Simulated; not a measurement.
Cu, 29 electrons, occupied as [Ar] 3d10 4s1. Calculated with a radial shooting solver on a logarithmic mesh with Libxc functionals: Dirac Kohn-Sham, RPBE, spin-unpolarised, spherical densities, point nucleus.

Normalised radial functions P(r) = r R(r) (large component), r in bohr:

r	3p1/2	3d3/2	3d5/2
0.005998	0.0114	0.0001	0.0001
0.006927	0.0146	0.0001	0.0001
0.007936	0.0185	0.0001	0.0001
0.009092	0.0234	0.0002	0.0002
0.01042	0.0296	0.0003	0.0003
0.01203	0.0379	0.0004	0.0004
0.01378	0.0478	0.0006	0.0006
0.01579	0.0601	0.0009	0.0008
0.01809	0.0754	0.0013	0.0012
0.02089	0.0955	0.0020	0.0019
0.02394	0.1187	0.0029	0.0027
0.02742	0.1468	0.0042	0.0040
0.03142	0.1803	0.0060	0.0057
0.03628	0.2223	0.0088	0.0084
0.04157	0.2683	0.0126	0.0121
0.04763	0.3204	0.0178	0.0172
0.05456	0.3777	0.0251	0.0243
0.06301	0.4424	0.0358	0.0348
0.07219	0.5044	0.0497	0.0484
0.08271	0.5632	0.0683	0.0666
0.09476	0.6132	0.0927	0.0907
0.1094	0.6487	0.1266	0.1241
0.1254	0.6571	0.1676	0.1645
0.1436	0.6320	0.2185	0.2147
0.1646	0.5649	0.2803	0.2758
0.1901	0.4414	0.3577	0.3525
0.2178	0.2727	0.4414	0.4355
0.2495	0.0570	0.5331	0.5265
0.2858	-0.1947	0.6292	0.6222
0.3301	-0.4808	0.7303	0.7228
0.3782	-0.7442	0.8186	0.8111
0.4333	-0.9741	0.8930	0.8857
0.4964	-1.1444	0.9464	0.9397
0.5733	-1.2392	0.9738	0.9680
0.6568	-1.2404	0.9696	0.9649
0.7525	-1.1622	0.9373	0.9340
0.8621	-1.0223	0.8809	0.8790
0.9956	-0.8340	0.8015	0.8011
1.141	-0.6450	0.7149	0.7158
1.307	-0.4674	0.6232	0.6252
1.497	-0.3161	0.5317	0.5347
1.729	-0.1927	0.4394	0.4432
1.981	-0.1110	0.3593	0.3637
2.27	-0.0584	0.2875	0.2921
2.6	-0.0277	0.2245	0.2292
3.003	-0.0111	0.1676	0.1721
3.44	-0.0041	0.1231	0.1272
3.942	-0.0013	0.0872	0.0908
4.516	-0.0003	0.0595	0.0625
5.215	-0.0001	0.0380	0.0404
5.975	0.0000	0.0235	0.0253
6.846	0.0000	0.0135	0.0148
7.843	0.0000	0.0072	0.0079
9.058	0.0000	0.0033	0.0037
10.38	0.0000	0.0014	0.0016

3p1/2: eigenvalue -73.833 eV, 1 radial node at r = 0.258 bohr, <r> = 0.742 bohr, 90 % of the charge inside 1.15 bohr. 3d3/2: eigenvalue -5.116 eV, 0 radial nodes, <r> = 1.04 bohr, 90 % of the charge inside 1.89 bohr. 3d5/2: eigenvalue -4.846 eV, 0 radial nodes, <r> = 1.05 bohr, 90 % of the charge inside 1.92 bohr.

The run behind this needed 0.17 s (wall time) on one thread (processor not recorded).
